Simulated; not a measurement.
HBCl, SMILES `[BH-]Cl` (charge -1, multiplicity 1).

Cartesian coordinates (Å):
SMILES: [BH-]Cl
```xyz
3

B     -0.3557     0.6130     0.0000
Cl     1.3972    -0.1999     0.0000
H     -1.0415    -0.4131     0.0000
```
Charge -1, spin multiplicity 1.

Q: Give the natural occupations of the active orbitals, the CASSCF energy and the corrected energy for frozen-core SC-NEVPT2@CASSCF(2e,2o)/aug-cc-pVTZ // B3LYP-D3(BJ)/def2-TZVPD.

A: 
```json
{
  "natural_occupations": "1.90, 0.10",
  "CASSCF energy": "-484.7596 Ha",
  "corrected_energy": "-485.0445 Ha"
}
```
